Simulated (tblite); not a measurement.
C4H4BrF3Si.
Geometry (GFN2-xTB, Å), atoms numbered from 1 in this order:
```
atom  x, y, z in Å
F1    -1.976    1.539   -0.351
C2    -2.220    0.230   -0.297
F3    -3.524    0.078   -0.045
F4    -2.010   -0.259   -1.531
C5    -1.349   -0.499    0.722
Br6   -1.780    0.227    2.508
C7     0.048   -0.329    0.409
C8     1.209   -0.137    0.154
Si9    3.004    0.132   -0.236
H10   -1.641   -1.554    0.741
H11    3.675    0.358    1.043
H12    3.077    1.297   -1.116
H13    3.483   -1.082   -0.896
```

All values are computed: GFN2-xTB (tblite) harmonic vibrations without scaling, gas phase. Against measured fundamentals such values can be off by several per cent, at times by over 20. Modes of hydrogen on silicon can be 10 to 20 % off. The optimisation stopped once no atom felt more than 0.01 eV/Å.

Lowest wavenumbers of the output (negative numbers stand for imaginary wavenumbers):
```
mode    cm-1
  1     -27.4
  2      40.4
  3      49.6
  4      83.5
  5     119.2
  6     171.7
  7     179.5
  8     272.6
  9     285.5
 10     348.1
 11     392.0
 12     464.9
 13     480.9
 14     534.0
 15     536.4
```

Is this structure a minimum?

Not by this Hessian. 1 mode is imaginary beyond 20i (27i cm⁻¹), so at this level the point lies at or near a first-order saddle. The curvature is small, so loose convergence or finite differences may be the whole cause.

Which atoms move in the imaginary mode?

27i: H12 (Si–H hydrogen) 33 %, H11 (Si–H hydrogen) 33 %, H13 (Si–H hydrogen) 32 %. These are shares of the mass-weighted motion.

What is the remedy?

Step along that mode in both directions, optimise again with tighter thresholds and repeat the frequencies. The zero-point energy of this point (39.8 kcal/mol) counts the 32 real modes alone, and thermal corrections from it aren't those of a minimum.

The run took 0.88 s wall on one thread of an Arm Neoverse N1 (shared host). This covers the Hessian and the dipole derivatives.
